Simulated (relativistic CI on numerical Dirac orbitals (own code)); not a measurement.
# Line list: Electric-dipole lines, At XXI

Computed by Dirac-Coulomb-Breit CI, orbitals from a KLI potential per configuration, a model potential for QED, unscaled Slater integrals (own radial code, finite nucleus).

Configurations in the expansion (outside the closed core [Kr] 4d10): 4f14 5s2 5p3, 4f14 5s 5p4, 4f14 5s2 5p2 5d, 4f14 5s 5p3 5d, 4f14 5s2 5p2 5f, 4f13 5s2 5p4, 4f14 5s 5p3 5f, 4f14 5s2 5p2 5g, 4f14 5s2 5p2 6s, 4f14 5p4 5d, 4f14 5s 5p2 5d2, 4f14 5s 5p3 5g, 4f13 5s2 5p3 5d, 4f14 5s2 5p 5d 5f, 4f14 5s2 5p2 6p, 4f14 5p4 6s, 4f14 5s 5p3 6s, 4f14 5s2 5p2 6d, 4f14 5s 5p2 5d 6s, 4f14 5s2 5p 5f 6s, 4f14 5p5, 4f13 5p6, 4f14 5s2 5p 5d2, 4f14 5s2 5d3, 4f14 5s 5p 5d3, 4f14 5s2 5d2 5f, 4f14 5s 5p 5d2 5f, 4f14 5p3 5d2, 4f14 5p2 5d3, 4f14 5p2 5d2 5f, 4f13 5p4 5d2, 4f14 5s2 5p 5f2, 4f14 5s2 5d 5f2, 4f14 5s 5p 5d 5f2, 4f14 5s2 5f3, 4f14 5s 5p 5f3, 4f14 5s2 5p 5d 6s, 4f14 5s2 5d2 6s, 4f14 5s 5p 5d2 6s, 4f14 5s2 5d 5f 6s, 4f14 5s 5p 5d 5f 6s, 4f14 5p4 5f, 4f13 5p5 5f, 4f14 5s 5p2 5d 5f, 4f14 5p2 5d 5f2, 4f14 5s2 5p 6s2, 4f14 5s2 5d 6s2, 4f14 5s 5p 5d 6s2, 4f14 5s2 5f 6s2, 4f14 5s 5p 5f 6s2. Double excitations out of closed p, d and f shells are left out; levels of such configurations are missing from the list, as are those of other unlisted configurations, and high levels can miss mixing partners. These lack a partner that the ground configuration has and come out too high: 4f13 5s2 5p3 5d, 4f14 5s2 5p2 5g, 4f14 5s 5p3 5g, 4f14 5s2 5p2 6p, 4f14 5s2 5p2 6d.

| λ vac (Å) | Lower | Upper | A (s⁻¹) | E lower (cm⁻¹) | E upper (cm⁻¹) |
| --- | --- | --- | --- | --- | --- |
| 97.150 | 4f14 5s2 5p2 5d 2D_3/2 [6] | 4f14 5s2 5p 5d2 4F°_3/2 [103] | 8.17e+11 | 648317 | 1677654 |
| 98.509 | 4f14 5s2 5p3 4S°_3/2 [2] | 4f14 5s2 5p2 5d 2D_5/2 [46] | 2.56e+11 | 278161 | 1293292 |
| 98.623 | 4f14 5s2 5p3 2P°_3/2 [1] | 4f14 5s2 5p2 5d 2D_3/2 [21] | 8.12e+11 | 0 | 1013958 |
| 98.714 | 4f14 5s2 5p3 4S°_3/2 [2] | 4f14 5s2 5p2 5d 2D_3/2 [44] | 4.86e+11 | 278161 | 1291192 |
| 99.113 | 4f14 5s 5p4 4P_5/2 [7] | 4f14 5s 5p3 5d 4D°_7/2 [108] | 3.37e+11 | 678445 | 1687398 |
| 99.197 | 4f14 5s2 5p3 2P°_3/2 [1] | 4f14 5s2 5p2 5d 4P_5/2 [19] | 6.24e+11 | 0 | 1008094 |
| 99.361 | 4f14 5s2 5p3 2D°_5/2 [3] | 4f14 5s2 5p2 5d 2F_7/2 [48] | 5.57e+11 | 301923 | 1308355 |
| 99.391 | 4f14 5s2 5p3 2P°_1/2 [4] | 4f14 5s2 5p2 5d 2D_3/2 [52] | 5.50e+11 | 331853 | 1337982 |
| 99.859 | 4f14 5s 5p4 4P_5/2 [7] | 4f14 5s 5p3 5d 4P°_5/2 [104] | 5.30e+11 | 678445 | 1679853 |
| 100.23 | 4f14 5s 5p4 2D_5/2 [17] | 4f14 5s2 5p 5d2 2F°_7/2 [253] | 4.80e+11 | 983057 | 1980793 |
| 100.87 | 4f14 5s2 5p3 2D°_5/2 [3] | 4f14 5s2 5p2 5d 2D_5/2 [46] | 3.56e+11 | 301923 | 1293292 |
| 100.90 | 4f14 5s2 5p2 5d 2G_9/2 [18] | 4f14 5s2 5p 5d2 4G°_11/2 [261] | 3.24e+11 | 1006081 | 1997163 |
| 101.72 | 4f14 5s2 5p2 5d 2D_5/2 [8] | 4f14 5s 5p3 5d 4D°_7/2 [120] | 3.55e+11 | 748559 | 1731608 |
| 104.01 | 4f14 5s2 5p2 5d 2D_3/2 [6] | 4f14 5s2 5p 5d2 4G°_5/2 [93] | 4.76e+11 | 648317 | 1609737 |
| 111.75 | 4f14 5s2 5p2 5d 2F_5/2 [12] | 4f14 5s2 5p2 5f 4G°_7/2 [192] | 6.30e+11 | 928377 | 1823215 |
| 112.67 | 4f14 5s2 5p2 5d 2G_7/2 [14] | 4f14 5s2 5p2 5f 2G°_9/2 [200] | 3.78e+11 | 950881 | 1838442 |
| 119.52 | 4f14 5s2 5p2 5d 4D_7/2 [16] | 4f14 5s2 5p2 5f 4G°_9/2 [186] | 2.94e+11 | 981217 | 1817882 |
| 121.85 | 4f14 5s2 5p3 2P°_3/2 [5] | 4f14 5s 5p4 2S_1/2 [70] | 6.25e+11 | 614474 | 1435134 |
| 122.37 | 4f14 5s2 5p2 5d 2G_9/2 [18] | 4f14 5s2 5p2 5f 2H°_11/2 [193] | 2.53e+11 | 1006081 | 1823291 |
| 123.05 | 4f14 5s2 5p2 5d 2D_5/2 [27] | 4f14 5s2 5p2 5f 2F°_7/2 [234] | 4.30e+11 | 1085394 | 1898086 |
| 123.16 | 4f14 5s2 5p2 5d 2F_7/2 [25] | 4f14 5s2 5p2 5f 2G°_9/2 [222] | 4.51e+11 | 1063211 | 1875184 |
| 123.88 | 4f14 5s2 5p3 4S°_3/2 [2] | 4f14 5s2 5p2 5d 2D_5/2 [27] | 1.59e+11 | 278161 | 1085394 |
| 124.76 | 4f14 5s2 5p3 2P°_3/2 [5] | 4f14 5s2 5p2 5d 2D_5/2 [64] | 5.68e+11 | 614474 | 1416035 |
| 125.58 | 4f14 5s2 5p2 5d 2D_5/2 [8] | 4f14 5s2 5p2 5f 2F°_7/2 [88] | 3.20e+11 | 748559 | 1544884 |
| 127.60 | 4f14 5s2 5p3 4S°_3/2 [2] | 4f14 5s2 5p2 5d 2F_5/2 [24] | 2.20e+11 | 278161 | 1061883 |
| 127.64 | 4f14 5s2 5p3 2D°_5/2 [3] | 4f14 5s2 5p2 5d 2D_5/2 [27] | 2.69e+11 | 301923 | 1085394 |
| 127.76 | 4f14 5s2 5p3 2P°_3/2 [5] | 4f14 5s2 5p2 5d 2D_3/2 [59] | 3.82e+11 | 614474 | 1397172 |
| 130.06 | 4f13 5s2 5p4 4G°_11/2 [28] | 4f13 5s2 5p3 5d 4H_13/2 [210] | 2.41e+11 | 1086932 | 1855794 |
| 131.36 | 4f14 5s2 5p3 2D°_5/2 [3] | 4f14 5s2 5p2 5d 2F_7/2 [25] | 2.39e+11 | 301923 | 1063211 |
| 133.59 | 4f14 5s2 5p3 2P°_3/2 [1] | 4f14 5s2 5p2 5d 2D_5/2 [8] | 1.56e+11 | 0 | 748559 |

Terms are leading LS components. Brackets give the number of a level in order of energy, since labels repeat. The list gives strong lines, with weight on those to low levels, without lines whose two gauges differ by over a factor of 2.5, among the lowest 400 of 10163 levels, so that lines to higher ones, which can be the strongest, are missing. Levels whose partners in the same complex of configurations lie outside the list can be far off, and so can their lines. Rates are taken at the computed energies, electric ones in the length gauge.

At this charge energies of transitions that change n are usually good to better than 1 %, and those within a shell (Δn = 0) to a few per cent.

LS names give the leading component of a level, which can be under half, so a name can repeat, a term be missing and a line seem to break the LS rules.

The calculation behind this took 19 s on one thread of AMD EPYC 7R43 (Zen 3). The host was shared with other jobs.
